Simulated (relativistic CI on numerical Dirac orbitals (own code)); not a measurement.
# Energy levels of Pa46+

Calculated at this level of theory: Dirac-Coulomb-Breit CI, orbitals from a KLI potential per configuration, model QED (radiative potential, 1s self-energy scaled to tabulated hydrogen-like ionisation energies), unscaled Slater integrals (own radial code, finite nucleus).

Configuration list (outside the closed core [Ar] 3d10): 4s2 4p6 4d9, 4s2 4p6 4d8 4f, 4s2 4p5 4d10, 4s2 4p5 4d9 4f, 4s 4p6 4d10, 4s 4p6 4d9 4f, 4s2 4p6 4d8 5s, 4s2 4p6 4d7 4f 5s, 4s2 4p6 4d8 5p, 4s2 4p6 4d8 5d, 4s2 4p5 4d9 5s. Double excitations out of closed p, d and f shells are left out; levels of such configurations are missing from the list, as are those of other unlisted configurations, and high levels can miss mixing partners.

The lowest level is 4s2 4p6 4d9 2D_5/2, with 100 % of that term; Hund's rules for 4s2 4p6 4d9 give 2D with J = 5/2, in agreement.

| No. | Configuration | Term | J | E (cm⁻¹) | % | Next component (%) | Lifetime (s) | jj configuration (%) |
| --- | --- | --- | --- | --- | --- | --- | --- | --- |
| 1 | 4s2 4p6 4d9 | 2D | 5/2 | 0 | 100 |  |  | 4d5/2^5 (100) |
| 2 | 4s2 4p6 4d9 | 2D | 3/2 | 417457 | 100 |  | 8.57e-07 | 4d3/2^3 4d5/2^6 (100) |
| 3 | 4s2 4p6 4d8 4f | 2F° | 5/2 | 2207669 | 28 | 28 4F° | 1.13e-09 | 4d5/2^4 4f5/2 (99) |
| 4 | 4s2 4p6 4d8 4f | 4P° | 3/2 | 2216489 | 33 | 18 4D° | 6.50e-10 | 4d5/2^4 4f5/2 (92) |
| 5 | 4s2 4p6 4d8 4f | 4F° | 7/2 | 2227160 | 43 | 16 4D° | 3.79e-09 | 4d5/2^4 4f5/2 (92) |
| 6 | 4s2 4p6 4d8 4f | 2I° | 13/2 | 2254158 | 44 | 33 4I° |  | 4d5/2^4 4f5/2 (100) |
| 7 | 4s2 4p6 4d8 4f | 4G° | 9/2 | 2262705 | 35 | 20 4F° | 1.66e-04 | 4d5/2^4 4f5/2 (95) |
| 8 | 4s2 4p6 4d8 4f | 2F° | 5/2 | 2263209 | 37 | 20 4D° | 1.17e-09 | 4d5/2^4 4f5/2 (92) |
| 9 | 4s2 4p6 4d8 4f | 4H° | 11/2 | 2278352 | 39 | 27 2H° | 5.68e-03 | 4d5/2^4 4f5/2 (96) |
| 10 | 4s2 4p6 4d8 4f | 2G° | 7/2 | 2299822 | 33 | 23 4F° | 2.12e-09 | 4d5/2^4 4f5/2 (93) |
| 11 | 4s2 4p6 4d8 4f | 2D° | 3/2 | 2306894 | 50 | 20 4D° | 1.19e-09 | 4d5/2^4 4f5/2 (94) |
| 12 | 4s2 4p5 4d10 | 2P° | 3/2 | 2320195 | 54 | 24 4s2 4p6 4d8 4f 2P° | 2.59e-11 | 4p3/2^3 (54) |
| 13 | 4s2 4p6 4d8 4f | 2H° | 9/2 | 2328886 | 37 | 23 2G° | 1.89e-04 | 4d5/2^4 4f5/2 (95) |
| 14 | 4s2 4p6 4d8 4f | 2P° | 1/2 | 2337042 | 49 | 46 4D° | 1.19e-08 | 4d5/2^4 4f5/2 (99) |
| 15 | 4s2 4p6 4d8 4f | 4I° | 15/2 | 2348715 | 84 | 16 2K° | 9.33e-05 | 4d5/2^4 4f7/2 (100) |
| 16 | 4s2 4p6 4d8 4f | 2P° | 1/2 | 2351310 | 48 | 28 2S° | 9.32e-10 | 4d5/2^4 4f7/2 (99) |
| 17 | 4s2 4p6 4d8 4f | 2G° | 9/2 | 2357959 | 53 | 29 4F° | 5.56e-06 | 4d5/2^4 4f7/2 (93) |
| 18 | 4s2 4p6 4d8 4f | 4H° | 13/2 | 2372551 | 70 | 27 2I° | 7.68e-05 | 4d5/2^4 4f7/2 (99) |
| 19 | 4s2 4p6 4d8 4f | 2F° | 7/2 | 2393791 | 47 | 22 4D° | 1.42e-09 | 4d5/2^4 4f7/2 (93) |
| 20 | 4s2 4p6 4d8 4f | 2H° | 11/2 | 2399331 | 46 | 45 4G° | 3.75e-05 | 4d5/2^4 4f7/2 (96) |
| 21 | 4s2 4p6 4d8 4f | 2F° | 5/2 | 2402612 | 45 | 20 4G° | 1.24e-08 | 4d5/2^4 4f5/2 (81) |
| 22 | 4s2 4p6 4d8 4f | 2G° | 9/2 | 2440191 | 45 | 37 4F° | 2.77e-05 | 4d5/2^4 4f7/2 (97) |
| 23 | 4s2 4p6 4d8 4f | 4G° | 11/2 | 2464593 | 49 | 41 2H° | 2.64e-05 | 4d5/2^4 4f7/2 (99) |
| 24 | 4s2 4p6 4d8 4f | 2D° | 5/2 | 2467759 | 41 | 29 2F° | 4.30e-10 | 4d5/2^4 4f7/2 (79) |
| 25 | 4s2 4p6 4d8 4f | 2D° | 3/2 | 2482105 | 35 | 34 2P° | 2.73e-11 | 4d5/2^4 4f7/2 (95) |
| 26 | 4s2 4p6 4d8 4f | 2P° | 3/2 | 2488644 | 20 | 19 2D° | 3.23e-12 | 4d5/2^4 4f7/2 (45) |
| 27 | 4s2 4p6 4d8 4f | 4G° | 7/2 | 2506347 | 29 | 25 2G° | 2.79e-12 | 4d5/2^4 4f7/2 (60) |
| 28 | 4s2 4p6 4d8 4f | 2F° | 5/2 | 2514365 | 24 | 24 4F° | 2.54e-12 | 4d5/2^4 4f7/2 (64) |
| 29 | 4s2 4p6 4d8 4f | 2F° | 7/2 | 2539721 | 48 | 24 4D° | 3.85e-10 | 4d5/2^4 4f7/2 (98) |
| 30 | 4s2 4p6 4d8 4f | 4F° | 3/2 | 2603280 | 77 | 14 2D° | 1.77e-09 | 4d3/2^3 4d5/2^5 4f5/2 (97) |
| 31 | 4s2 4p6 4d8 4f | 4D° | 1/2 | 2633196 | 45 | 30 4P° | 1.91e-09 | 4d3/2^3 4d5/2^5 4f5/2 (96) |
| 32 | 4s2 4p6 4d8 4f | 4F° | 5/2 | 2638107 | 37 | 29 4G° | 1.68e-10 | 4d3/2^3 4d5/2^5 4f5/2 (93) |
| 33 | 4s2 4p6 4d8 4f | 4I° | 11/2 | 2657795 | 61 | 24 2I° | 6.93e-07 | 4d3/2^3 4d5/2^5 4f5/2 (99) |
| 34 | 4s2 4p6 4d8 4f | 4D° | 3/2 | 2659441 | 37 | 29 2P° | 1.08e-10 | 4d3/2^3 4d5/2^5 4f5/2 (94) |
| 35 | 4s2 4p6 4d8 4f | 4H° | 9/2 | 2664142 | 46 | 33 2G° | 7.06e-07 | 4d3/2^3 4d5/2^5 4f5/2 (97) |
| 36 | 4s2 4p6 4d8 4f | 4H° | 7/2 | 2670215 | 34 | 24 4G° | 1.34e-10 | 4d3/2^3 4d5/2^5 4f5/2 (96) |
| 37 | 4s2 4p6 4d8 4f | 2K° | 13/2 | 2683098 | 78 | 13 2I° | 2.62e-06 | 4d3/2^3 4d5/2^5 4f5/2 (98) |
| 38 | 4s2 4p6 4d8 4f | 2G° | 9/2 | 2701231 | 33 | 23 4I° | 1.28e-06 | 4d3/2^3 4d5/2^5 4f5/2 (96) |
| 39 | 4s2 4p6 4d8 4f | 2D° | 5/2 | 2704987 | 39 | 27 4F° | 1.02e-09 | 4d3/2^3 4d5/2^5 4f5/2 (94) |
| 40 | 4s2 4p6 4d8 4f | 4D° | 1/2 | 2716126 | 59 | 24 4P° | 4.50e-10 | 4d3/2^3 4d5/2^5 4f5/2 (84) |
| 41 | 4s2 4p6 4d8 4f | 2F° | 7/2 | 2725578 | 49 | 26 2G° | 7.52e-11 | 4d3/2^3 4d5/2^5 4f5/2 (90) |
| 42 | 4s2 4p6 4d8 4f | 4F° | 9/2 | 2748503 | 46 | 34 4G° | 1.05e-06 | 4d3/2^3 4d5/2^5 4f7/2 (95) |
| 43 | 4s2 4p6 4d8 4f | 4D° | 3/2 | 2755355 | 54 | 17 2D° | 9.27e-11 | 4d3/2^3 4d5/2^5 4f5/2 (85) |
| 44 | 4s2 4p6 4d8 4f | 2P° | 1/2 | 2762481 | 35 | 32 2S° | 1.24e-10 | 4d3/2^3 4d5/2^5 4f7/2 (91) |
| 45 | 4s2 4p6 4d8 4f | 2D° | 5/2 | 2764765 | 27 | 25 4G° | 6.11e-11 | 4d3/2^3 4d5/2^5 4f5/2 (77) |

Energies count from the lowest computed level; ° marks odd parity; lifetimes are radiative, by E1, M1, E2, M2, E3 decay to levels of this space only; some are left blank where a channel outside the calculation adds to the decay or the decay crosses a small, uncertain gap. Filled j subshells are mostly left out of the jj labels.

The mean weight of the leading LS term, summed over parents, in these 45 levels is 47 %, and that of the leading jj configuration (from the same eigenvectors) 91 %, so jj coupling describes them better and the LS labels are nominal.

At this charge energies of transitions that change n are usually good to better than 1 %, and those within a shell (Δn = 0) to a few per cent.

LS names give the leading component of a level, which can be under half, so a name can repeat, a term be missing and a line seem to break the LS rules.

Time and hardware: the calculation behind this took 1.2 s of wall time on one thread of Arm Neoverse N1. The host was shared with other jobs.
